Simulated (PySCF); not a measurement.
The aim was a calculation of CH3F2Ga, singlet, at a GFN2-xTB geometry (such geometries of metal compounds can be far from the true shape) with CASSCF(4,3)/STO-3G run with PySCF.

PySCF was given this input:
```python
from pyscf import gto, scf, mcscf
import numpy

mol = gto.Mole()
mol.atom = '''
    Ga   -0.014165    0.009395   -0.010680
    F    -1.590638   -0.719744   -0.242149
    F     0.045749    1.571099   -0.802837
    C     1.506782   -0.836218    1.023645
    H     1.877832   -0.114101    1.747294
    H     2.301201   -1.097239    0.327968
    H     1.123387   -1.724797    1.518821
'''
mol.basis = 'sto-3g'
mol.charge = 0
mol.spin = 0
mol.verbose = 4
mol.build()

mf = scf.RHF(mol)
mf.kernel()
mc = mcscf.CASSCF(mf, 37, 4)
mc.fix_spin_(ss=0.0)
mc.kernel()
occ = numpy.linalg.eigvalsh(mc.fcisolver.make_rdm1(mc.ci, mc.ncas, mc.nelecas))[::-1]
ss = mc.fcisolver.spin_square(mc.ci, mc.ncas, mc.nelecas)[0]
print('natural occupations', occ.round(4), ' <S^2>', round(ss, 4))
```

Output, abridged:

```
diis_space = 8
diis_damp = 0
SCF conv_tol = 1e-09
SCF conv_tol_grad = None
SCF max_cycles = 50
direct_scf = True
direct_scf_tol = 1e-13
Set gradient conv threshold to 3.16228e-05
Initial guess from minao.
init E= -2133.4253416953
  HOMO = -0.606345712289042  LUMO = -0.225787665522554  gap/eV = 10.35551
cycle= 1 E= -2135.92683018315  delta_E= -2.5  |g|= 0.537  |ddm|= 2.83
  HOMO = -0.121036139761477  LUMO = 0.254543158903517  gap/eV = 10.22003
cycle= 2 E= -2136.09704821202  delta_E= -0.17  |g|= 0.195  |ddm|= 1.28
  HOMO = -0.201924131258421  LUMO = 0.233155284149237  gap/eV = 11.83911
cycle= 3 E= -2136.11355282134  delta_E= -0.0165  |g|= 0.0516  |ddm|= 0.343
  HOMO = -0.270257133098939  LUMO = 0.215796845099192  gap/eV = 13.22620
cycle= 4 E= -2136.11559624214  delta_E= -0.00204  |g|= 0.0163  |ddm|= 0.134
  HOMO = -0.282125052236606  LUMO = 0.212638222334631  gap/eV = 13.46319
cycle= 5 E= -2136.11583889193  delta_E= -0.000243  |g|= 0.0043  |ddm|= 0.0542
  HOMO = -0.28074518691846  LUMO = 0.212958114379435  gap/eV = 13.43435
cycle= 6 E= -2136.11586554231  delta_E= -2.67e-05  |g|= 0.00193  |ddm|= 0.018
  HOMO = -0.281649934282249  LUMO = 0.212752371823554  gap/eV = 13.45337
cycle= 7 E= -2136.11587157143  delta_E= -6.03e-06  |g|= 0.000793  |ddm|= 0.0101
  HOMO = -0.281719099050953  LUMO = 0.212734855576369  gap/eV = 13.45478
cycle= 8 E= -2136.11587297498  delta_E= -1.4e-06  |g|= 0.000285  |ddm|= 0.00552
  HOMO = -0.28174666777489  LUMO = 0.212741797877514  gap/eV = 13.45572
cycle= 9 E= -2136.11587315502  delta_E= -1.8e-07  |g|= 8.9e-05  |ddm|= 0.00209
  HOMO = -0.281730803479833  LUMO = 0.212749475627751  gap/eV = 13.45549
cycle= 10 E= -2136.11587317251  delta_E= -1.75e-08  |g|= 4.27e-05  |ddm|= 0.00055
  HOMO = -0.281716820583714  LUMO = 0.212752729361764  gap/eV = 13.45520
cycle= 11 E= -2136.11587317723  delta_E= -4.72e-09  |g|= 2.26e-05  |ddm|= 0.000256
  HOMO = -0.2817165231099  LUMO = 0.212752905868659  gap/eV = 13.45520
cycle= 12 E= -2136.11587317894  delta_E= -1.71e-09  |g|= 6.9e-06  |ddm|= 0.000216
  HOMO = -0.28171863271003  LUMO = 0.212752935379386  gap/eV = 13.45526
cycle= 13 E= -2136.11587317906  delta_E= -1.17e-10  |g|= 2.85e-06  |ddm|= 4.84e-05
  HOMO = -0.281718533274595  LUMO = 0.212752987939246  gap/eV = 13.45526
Extra cycle  E= -2136.11587317907  delta_E= -8.64e-12  |g|= 1.9e-06  |ddm|= 8.15e-06
converged SCF energy = -2136.11587317907
Traceback (most recent call last):
  File "input.py", line 24, in <module>
  File "site-packages/pyscf/mcscf/mc1step.py", line 870, in kernel
  File "site-packages/pyscf/mcscf/casci.py", line 878, in check_sanity
AssertionError
```

Q: Find the mistake and give the fix.

A: The active space reaches past the basis. The run stops with an error: `AssertionError`. Mend: 3 orbitals.
```diff
 mf.kernel()
-mc = mcscf.CASSCF(mf, 37, 4)
+mc = mcscf.CASSCF(mf, 3, 4)
 mc.fix_spin_(ss=0.0)
```
The mended run converges to -2136.11801 Eh.
